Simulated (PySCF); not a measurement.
# Exercise with solution: chemical shift, span and skew from a shielding tensor

B(CCH)(Cl)(OH) (C2H2BClO), SMILES OB(C#C)Cl. Atoms are numbered in the order given.

```xyz
7

B     -0.3857     0.0601     0.0000
C      0.1765    -1.3652     0.0000
C      0.6047    -2.5039     0.0000
H      0.9948    -3.5065     0.0000
Cl     0.7134     1.4332     0.0000
O     -1.7056     0.3178     0.0000
H     -2.2366    -0.4867     0.0000
```
Charge 0, spin multiplicity 1.

The structure is a stationary point at PBE0-D3(BJ)/def2-SVP. The values are those of a single conformer.

GIAO shieldings from B3LYP/pcSseg-1 (PySCF), non-relativistic, no solvent. The symmetric part of the tensor of C3 has the principal values 2.2, 16.5, 222.2 ppm. The same nucleus in TMS has σ = 181.3 ppm at this level (PySCF, at its B3LYP-D3(BJ)/def2-TZVP geometry). Without spin–orbit terms, shifts of atoms bonded to Cl or Br come out too high.

Question: Work out the isotropic shielding, the ¹³C shift against TMS, the span and the skew.

Answer: 
σ(iso) = (σ11 + σ22 + σ33)/3 = 80.3 ppm. δ = σ(ref) − σ(iso) = 181.3 − (80.3) = 101.0 ppm.
Span Ω = σ33 − σ11 = 220.0 ppm. Skew κ = 3(σ(iso) − σ22)/Ω = 0.87. Tumbling in solution averages the tensor to δ; in a static solid the shielding alone would spread this spin-1/2 line over Ω.
